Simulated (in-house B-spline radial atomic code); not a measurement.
Orbital energies and mean radii along the 72-electron series, configuration [Xe] 4f14 5d4. The effective charge is n√(-2ε), a non-relativistic measure. Computed with a B-spline radial code for spherical atoms: non-relativistic Hartree-Fock, average of the configuration, point nuclei.

For ions that NIST doesn't list, the configuration is carried over from the isoelectronic series.

This level leaves out relativity, spin-orbit splitting included, which matters for heavy ions.

| ion | Z | energy of 5p (Eh) | mean radius of 5p (bohr) | energy of 4f (Eh) | mean radius of 4f (bohr) | energy of 4p (Eh) | mean radius of 4p (bohr) | effective charge of 5p |
| --- | --- | --- | --- | --- | --- | --- | --- | --- |
| Sg34+ | 106 | -46.632 | 0.56879 | -69.44 | 0.26712 | -97.789 | 0.29739 | 48.286 |
| Bh35+ | 107 | ? | ? | ? | ? | ? | ? | ? |
| Hs36+ | 108 | -50.838 | 0.55066 | -75.869 | 0.25901 | -105.11 | 0.28995 | 50.417 |
| Mt37+ | 109 | -53.002 | 0.54204 | -79.18 | 0.25515 | -108.87 | 0.28636 | 51.479 |
| Ds38+ | 110 | -55.208 | 0.5337 | -82.554 | 0.25141 | -112.69 | 0.28287 | 52.539 |
| Rg39+ | 111 | ? | ? | ? | ? | ? | ? | ? |
| Cn40+ | 112 | ? | ? | ? | ? | ? | ? | ? |
| Fl42+ | 114 | -64.438 | 0.50287 | -96.691 | 0.23752 | -128.61 | 0.26967 | 56.762 |
| Mc43+ | 115 | -66.847 | 0.49574 | -100.38 | 0.2343 | -132.75 | 0.26656 | 57.813 |
| Lv44+ | 116 | -69.297 | 0.48881 | -104.14 | 0.23116 | -136.96 | 0.26352 | 58.863 |
| Ts45+ | 117 | -71.787 | 0.48208 | -107.96 | 0.22812 | -141.22 | 0.26055 | 59.911 |
| Og46+ | 118 | -74.318 | 0.47555 | -111.85 | 0.22515 | -145.55 | 0.25764 | 60.958 |

Task: Fill in the row of Bh35+.

Result: energy of 5p (Eh): -48.714; mean radius of 5p (bohr): 0.55957; energy of 4f (Eh): -72.623; mean radius of 4f (bohr): 0.263; energy of 4p (Eh): -101.42; mean radius of 4p (bohr): 0.29363; effective charge of 5p: 49.353.

Task: Fill in the row of Rg39+.

Result: energy of 5p (Eh): -57.454; mean radius of 5p (bohr): 0.52563; energy of 4f (Eh): -85.993; mean radius of 4f (bohr): 0.24778; energy of 4p (Eh): -116.58; mean radius of 4p (bohr): 0.27945; effective charge of 5p: 53.598.

Task: Fill in the row of Cn40+.

Result: energy of 5p (Eh): -59.741; mean radius of 5p (bohr): 0.51781; energy of 4f (Eh): -89.495; mean radius of 4f (bohr): 0.24426; energy of 4p (Eh): -120.53; mean radius of 4p (bohr): 0.27611; effective charge of 5p: 54.654.

Task: How does the screening of 5p change?

Result: Z less the effective charge goes from 57.71 at Z = 106 to 57.04 at Z = 118.

Timing: 12 timed runs behind this took 0.06 to 0.12 s of wall time each (median 0.11 s), on one thread (processor not recorded).
